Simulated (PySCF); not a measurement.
PySCF job for C3H7NSi2, SMILES [SiH2]1C=C([SiH3])C=N1, PBE/def2-TZVP. Geometry optimised at PBE0-D3(BJ)/def2-SVP. The geometry has at least one imaginary mode, so it is a saddle point at that level. The structure was generated by enumeration, and PubChem lists no compound with its InChIKey, so it may never have been made.

```python
import numpy as np
from pyscf import gto, scf, dft, lo
from pyscf.data import radii
from pyscf.prop.polarizability import rks as pol

mol = gto.M(
    atom='''
    Si   -0.09273197   -2.44271706   -0.00000000
    C    -0.03193031   -0.55885804    0.00000000
    C    -1.12355928    0.24401833    0.00000000
    Si   -0.44832630    2.00037091   -0.00000000
    N     1.25502520    1.50057934    0.00000000
    C     1.25874161    0.22360773   -0.00000000
    H    -0.80966100   -2.93808947   -1.21339021
    H     1.29943528   -2.98527725   -0.00000000
    H    -0.80966100   -2.93808947    1.21339020
    H    -2.14611653   -0.14351951    0.00000000
    H    -0.78798922    2.78824897    1.21930942
    H    -0.78798922    2.78824897   -1.21930941
    H     2.21210894   -0.33533967    0.00000000
    ''',
    basis='def2-TZVP',
    charge=0,
    spin=0,
    symmetry=True,
    max_memory=1600,
    verbose=4,
)
mf = dft.RKS(mol, xc='pbe').density_fit(auxbasis='def2-universal-jkfit')
mf.grids.level = 3
mf.conv_tol = 1e-10
mf.max_cycle = 100
mf.kernel()
mf.analyze()

# [left out here: the lines that compute and print the populations, bond orders and multipoles]
```

Output:

```
PySCF version 2.14.0

[INPUT] verbose = 4
[INPUT] num. atoms = 13
[INPUT] num. electrons = 60
[INPUT] charge = 0
[INPUT] spin (= nelec alpha-beta = 2S) = 0
[INPUT] symmetry True subgroup None
[INPUT] Mole.unit = angstrom
[INPUT] Symbol           X                Y                Z      unit          X                Y                Z       unit  Magmom
[INPUT]  1 Si    -0.092731970000  -2.442717060000   0.000000000000 AA   -0.175238026291  -4.616066243203   0.000000000000 Bohr   0.0
[INPUT]  2 C     -0.031930310000  -0.558858040000   0.000000000000 AA   -0.060339540972  -1.056088638111   0.000000000000 Bohr   0.0
[INPUT]  3 C     -1.123559280000   0.244018330000   0.000000000000 AA   -2.123219323914   0.461127813074   0.000000000000 Bohr   0.0
[INPUT]  4 Si    -0.448326300000   2.000370910000   0.000000000000 AA   -0.847213921440   3.780153167447   0.000000000000 Bohr   0.0
[INPUT]  5 N      1.255025200000   1.500579340000   0.000000000000 AA    2.371653907427   2.835683980781   0.000000000000 Bohr   0.0
[INPUT]  6 C      1.258741610000   0.223607730000   0.000000000000 AA    2.378676904494   0.422557369036   0.000000000000 Bohr   0.0
[INPUT]  7 H     -0.809661000000  -2.938089470000  -1.213390210000 AA   -1.530037543741  -5.552184427769  -2.292975179128 Bohr   0.0
[INPUT]  8 H      1.299435280000  -2.985277250000   0.000000000000 AA    2.455576795798  -5.641356408395   0.000000000000 Bohr   0.0
[INPUT]  9 H     -0.809661000000  -2.938089470000   1.213390200000 AA   -1.530037543741  -5.552184427769   2.292975160231 Bohr   0.0
[INPUT] 10 H     -2.146116530000  -0.143519510000   0.000000000000 AA   -4.055572473102  -0.271212567432   0.000000000000 Bohr   0.0
[INPUT] 11 H     -0.787989220000   2.788248970000   1.219309420000 AA   -1.489083814910   5.269026920401   2.304160864902 Bohr   0.0
[INPUT] 12 H     -0.787989220000   2.788248970000  -1.219309410000 AA   -1.489083814910   5.269026920401  -2.304160846005 Bohr   0.0
[...]
MO #240 (A' #161), energy= 31.7548029581302 occ= 0
 ** Mulliken pop on meta-lowdin orthogonal AOs  **
 ** Mulliken pop  **
pop of  0 Si 1s           1.99998
pop of  0 Si 2s           1.99955
pop of  0 Si 3s           1.09256
pop of  0 Si 4s           0.00354
pop of  0 Si 5s           0.00026
pop of  0 Si 2px          1.99978
pop of  0 Si 2py          1.99978
pop of  0 Si 2pz          1.99978
pop of  0 Si 3px          0.85679
pop of  0 Si 3py          0.72055
pop of  0 Si 3pz          0.86067
pop of  0 Si 4px          0.00756
pop of  0 Si 4py          0.00760
pop of  0 Si 4pz          0.00839
pop of  0 Si 5px          0.00052
pop of  0 Si 5py          0.00114
pop of  0 Si 5pz          0.00035
pop of  0 Si 6px          0.00007
pop of  0 Si 6py          0.00011
pop of  0 Si 6pz          0.00007
pop of  0 Si 3dxy         0.00253
pop of  0 Si 3dyz         0.00558
pop of  0 Si 3dz^2        0.00509
pop of  0 Si 3dxz         0.00489
pop of  0 Si 3dx2-y2      0.00579
pop of  0 Si 4dxy         0.00203
pop of  0 Si 4dyz         0.00099
pop of  0 Si 4dz^2        0.00112
pop of  0 Si 4dxz         0.00135
pop of  0 Si 4dx2-y2      0.00126
pop of  0 Si 4f-3         0.00063
pop of  0 Si 4f-2         0.00004
pop of  0 Si 4f-1         0.00042
pop of  0 Si 4f+0         0.00003
pop of  0 Si 4f+1         0.00078
pop of  0 Si 4f+2         0.00005
pop of  0 Si 4f+3         0.00014
pop of  1 C 1s            1.99986
pop of  1 C 2s            1.06440
pop of  1 C 3s            0.00263
pop of  1 C 4s            0.00109
pop of  1 C 5s            0.00013
pop of  1 C 2px           1.03273
pop of  1 C 2py           1.13799
pop of  1 C 2pz           0.97339
pop of  1 C 3px           0.00315
pop of  1 C 3py           0.00139
pop of  1 C 3pz           0.00236
pop of  1 C 4px           0.00073
pop of  1 C 4py           0.00130
pop of  1 C 4pz           0.00033
pop of  1 C 3dxy          0.00076
pop of  1 C 3dyz          0.00030
pop of  1 C 3dz^2         0.00229
pop of  1 C 3dxz          0.00039
pop of  1 C 3dx2-y2       0.00116
pop of  1 C 4dxy          0.00047
pop of  1 C 4dyz          0.00018
pop of  1 C 4dz^2         0.00041
pop of  1 C 4dxz          0.00007
pop of  1 C 4dx2-y2       0.00053
pop of  1 C 4f-3          0.00089
pop of  1 C 4f-2          0.00001
pop of  1 C 4f-1          0.00060
pop of  1 C 4f+0          0.00037
pop of  1 C 4f+1          0.00037
pop of  1 C 4f+2          0.00005
pop of  1 C 4f+3          0.00010
pop of  2 C 1s            1.99985
pop of  2 C 2s            1.08464
pop of  2 C 3s            0.00284
pop of  2 C 4s            0.00140
pop of  2 C 5s            0.00014
pop of  2 C 2px           1.10189
pop of  2 C 2py           1.17590
pop of  2 C 2pz           0.93462
pop of  2 C 3px           0.00306
pop of  2 C 3py           0.00266
pop of  2 C 3pz           0.00373
pop of  2 C 4px           0.00074
pop of  2 C 4py           0.00102
pop of  2 C 4pz           0.00035
pop of  2 C 3dxy          0.00161
pop of  2 C 3dyz          0.00002
pop of  2 C 3dz^2         0.00229
pop of  2 C 3dxz          0.00084
pop of  2 C 3dx2-y2       0.00078
pop of  2 C 4dxy          0.00043
pop of  2 C 4dyz          0.00022
pop of  2 C 4dz^2         0.00027
pop of  2 C 4dxz          0.00011
pop of  2 C 4dx2-y2       0.00046
pop of  2 C 4f-3          0.00065
pop of  2 C 4f-2          0.00006
pop of  2 C 4f-1          0.00041
pop of  2 C 4f+0          0.00025
pop of  2 C 4f+1          0.00062
pop of  2 C 4f+2          0.00003
pop of  2 C 4f+3          0.00031
pop of  3 Si 1s           1.99998
pop of  3 Si 2s           1.99956
pop of  3 Si 3s           1.05163
pop of  3 Si 4s           0.00606
pop of  3 Si 5s           0.00034
pop of  3 Si 2px          1.99978
pop of  3 Si 2py          1.99978
pop of  3 Si 2pz          1.99978
pop of  3 Si 3px          0.57958
pop of  3 Si 3py          0.74387
pop of  3 Si 3pz          0.86533
pop of  3 Si 4px          0.01143
pop of  3 Si 4py          0.00841
pop of  3 Si 4pz          0.00884
pop of  3 Si 5px          0.00107
pop of  3 Si 5py          0.00085
pop of  3 Si 5pz          0.00045
pop of  3 Si 6px          0.00012
pop of  3 Si 6py          0.00012
pop of  3 Si 6pz          0.00007
pop of  3 Si 3dxy         0.00826
pop of  3 Si 3dyz         0.00771
pop of  3 Si 3dz^2        0.00550
pop of  3 Si 3dxz         0.01028
pop of  3 Si 3dx2-y2      0.00544
pop of  3 Si 4dxy         0.00187
pop of  3 Si 4dyz         0.00256
pop of  3 Si 4dz^2        0.00107
pop of  3 Si 4dxz         0.00052
pop of  3 Si 4dx2-y2      0.00227
pop of  3 Si 4f-3         0.00019
pop of  3 Si 4f-2         0.00049
pop of  3 Si 4f-1         0.00106
pop of  3 Si 4f+0         0.00015
pop of  3 Si 4f+1         0.00027
pop of  3 Si 4f+2         0.00025
pop of  3 Si 4f+3         0.00052
pop of  4 N 1s            1.99989
pop of  4 N 2s            1.46672
pop of  4 N 3s            0.00758
pop of  4 N 4s            0.00172
pop of  4 N 5s            0.00010
pop of  4 N 2px           1.50649
pop of  4 N 2py           1.30605
pop of  4 N 2pz           1.12973
pop of  4 N 3px           0.00896
pop of  4 N 3py           0.00485
pop of  4 N 3pz           0.00316
pop of  4 N 4px           0.00085
pop of  4 N 4py           0.00047
pop of  4 N 4pz           0.00022
pop of  4 N 3dxy          0.00213
pop of  4 N 3dyz          0.00140
pop of  4 N 3dz^2         0.00336
pop of  4 N 3dxz          0.00161
pop of  4 N 3dx2-y2       0.00452
pop of  4 N 4dxy          0.00021
pop of  4 N 4dyz          0.00002
pop of  4 N 4dz^2         0.00046
pop of  4 N 4dxz          0.00031
pop of  4 N 4dx2-y2       0.00031
pop of  4 N 4f-3          0.00054
pop of  4 N 4f-2          0.00004
pop of  4 N 4f-1          0.00025
pop of  4 N 4f+0          0.00012
pop of  4 N 4f+1          0.00016
pop of  4 N 4f+2          0.00001
pop of  4 N 4f+3          0.00009
pop of  5 C 1s            1.99986
pop of  5 C 2s            1.00674
pop of  5 C 3s            0.00517
pop of  5 C 4s            0.00086
pop of  5 C 5s            0.00013
pop of  5 C 2px           1.06322
pop of  5 C 2py           0.97513
pop of  5 C 2pz           0.88282
pop of  5 C 3px           0.00489
pop of  5 C 3py           0.00803
pop of  5 C 3pz           0.00121
pop of  5 C 4px           0.00052
pop of  5 C 4py           0.00172
pop of  5 C 4pz           0.00036
pop of  5 C 3dxy          0.00354
pop of  5 C 3dyz          0.00182
pop of  5 C 3dz^2         0.00185
pop of  5 C 3dxz          0.00088
pop of  5 C 3dx2-y2       0.00161
pop of  5 C 4dxy          0.00037
pop of  5 C 4dyz          0.00005
pop of  5 C 4dz^2         0.00031
pop of  5 C 4dxz          0.00006
pop of  5 C 4dx2-y2       0.00050
pop of  5 C 4f-3          0.00085
pop of  5 C 4f-2          0.00003
pop of  5 C 4f-1          0.00061
pop of  5 C 4f+0          0.00033
pop of  5 C 4f+1          0.00055
pop of  5 C 4f+2          0.00001
pop of  5 C 4f+3          0.00010
pop of  6 H 1s            1.06367
pop of  6 H 2s            0.00320
pop of  6 H 3s            0.00056
pop of  6 H 2px           0.00077
pop of  6 H 2py           0.00038
pop of  6 H 2pz           0.00216
pop of  7 H 1s            1.06997
pop of  7 H 2s            0.00305
pop of  7 H 3s            0.00052
pop of  7 H 2px           0.00275
pop of  7 H 2py           0.00047
pop of  7 H 2pz           0.00001
pop of  8 H 1s            1.06367
pop of  8 H 2s            0.00320
pop of  8 H 3s            0.00056
pop of  8 H 2px           0.00077
pop of  8 H 2py           0.00038
pop of  8 H 2pz           0.00216
pop of  9 H 1s            0.85937
pop of  9 H 2s            0.00458
pop of  9 H 3s            0.00280
pop of  9 H 2px           0.00068
pop of  9 H 2py           0.00018
pop of  9 H 2pz           0.00018
pop of  10 H 1s           1.06203
pop of  10 H 2s           0.00385
pop of  10 H 3s           0.00063
pop of  10 H 2px          0.00028
pop of  10 H 2py          0.00096
pop of  10 H 2pz          0.00252
pop of  11 H 1s           1.06203
pop of  11 H 2s           0.00385
pop of  11 H 3s           0.00063
pop of  11 H 2px          0.00028
pop of  11 H 2py          0.00096
pop of  11 H 2pz          0.00252
pop of  12 H 1s           0.87800
pop of  12 H 2s           0.00496
pop of  12 H 3s           0.00309
pop of  12 H 2px          0.00091
pop of  12 H 2py          0.00022
pop of  12 H 2pz          0.00006
 [note: PySCF takes these on meta-Lowdin orbitals]
 ** Mulliken atomic charges  **
charge of    0Si =      0.40824
charge of    1C =     -0.23045
charge of    2C =     -0.32219
charge of    3Si =      0.67454
charge of    4N =     -0.45229
charge of    5C =      0.03591
charge of    6H =     -0.07073
charge of    7H =     -0.07677
charge of    8H =     -0.07073
charge of    9H =      0.13222
charge of   10H =     -0.07026
charge of   11H =     -0.07026
charge of   12H =      0.11277
Dipole moment(X, Y, Z, Debye): -1.50187, -0.95625,  0.00000
Mulliken charges [ 0.1062 -0.014  -0.2219  0.3072 -0.2229 -0.1054 -0.016  -0.0215 -0.016
  0.1297 -0.0178 -0.0178  0.1102] spin [0. 0. 0. 0. 0. 0. 0. 0. 0. 0. 0. 0. 0.]
lowdin charges [ 0.28   -0.2872 -0.2093  0.2751  0.0123 -0.2287 -0.0248 -0.0253 -0.0248
  0.1365 -0.0184 -0.0184  0.1328] spin [0. 0. 0. 0. 0. 0. 0. 0. 0. 0. 0. 0. 0.]
meta_lowdin charges [ 0.4082 -0.2304 -0.3222  0.6745 -0.4523  0.0359 -0.0707 -0.0768 -0.0707
  0.1322 -0.0703 -0.0703  0.1128] spin [0. 0. 0. 0. 0. 0. 0. 0. 0. 0. 0. 0. 0.]
IAO charges [ 0.5448 -0.2921 -0.3973  0.8382 -0.5236  0.0269 -0.099  -0.1044 -0.099
  0.1614 -0.0982 -0.0982  0.1405] spin [0. 0. 0. 0. 0. 0. 0. 0. 0. 0. 0. 0. 0.]
bond order Si1-C2: Mayer 0.984, Wiberg (Lowdin) 1.087
bond order Si1-C3: Mayer 0.060, Wiberg (Lowdin) 0.235
bond order C2-C3: Mayer 1.759, Wiberg (Lowdin) 1.909
bond order C2-Si4: Mayer 0.098, Wiberg (Lowdin) 0.312
bond order C3-Si4: Mayer 0.946, Wiberg (Lowdin) 1.074
bond order C2-N5: Mayer 0.007, Wiberg (Lowdin) 0.199
bond order C3-N5: Mayer 0.080, Wiberg (Lowdin) 0.156
bond order Si4-N5: Mayer 1.081, Wiberg (Lowdin) 1.235
bond order Si1-C6: Mayer 0.033, Wiberg (Lowdin) 0.142
bond order C2-C6: Mayer 0.979, Wiberg (Lowdin) 1.187
bond order C3-C6: Mayer -0.008, Wiberg (Lowdin) 0.257
bond order Si4-C6: Mayer 0.087, Wiberg (Lowdin) 0.377
bond order N5-C6: Mayer 1.950, Wiberg (Lowdin) 2.271
bond order Si1-H7: Mayer 0.938, Wiberg (Lowdin) 0.945
bond order Si1-H8: Mayer 0.945, Wiberg (Lowdin) 0.945
bond order Si1-H9: Mayer 0.938, Wiberg (Lowdin) 0.945
bond order C2-H10: Mayer -0.010, Wiberg (Lowdin) 0.108
bond order C3-H10: Mayer 0.936, Wiberg (Lowdin) 0.857
bond order Si4-H11: Mayer 0.918, Wiberg (Lowdin) 0.914
bond order Si4-H12: Mayer 0.918, Wiberg (Lowdin) 0.914
bond order C6-H13: Mayer 0.944, Wiberg (Lowdin) 0.849
dipole / D [-1.5019 -0.9563  0.    ] traceless quadrupole (Buckingham) / D A [[ 1.5644 -6.3065 -0.    ]
 [-6.3065 -1.5753  0.    ]
 [-0.      0.      0.011 ]]
ESP charges [ 0.0445  0.107  -0.4612  0.5039 -0.5583  0.3051 -0.0192 -0.0349 -0.0192
  0.209  -0.0572 -0.0572  0.0377]
Isotropic polarizability 95.2955798955
Polarizability anisotropy 52.4321156708
 [note: both in bohr^3; PySCF takes this anisotropy from the diagonal elements only, leaving out xy = -7.13, so the rotation-invariant anisotropy is somewhat larger]
```

The run converged.

Cost: very roughly 3 core-minutes.
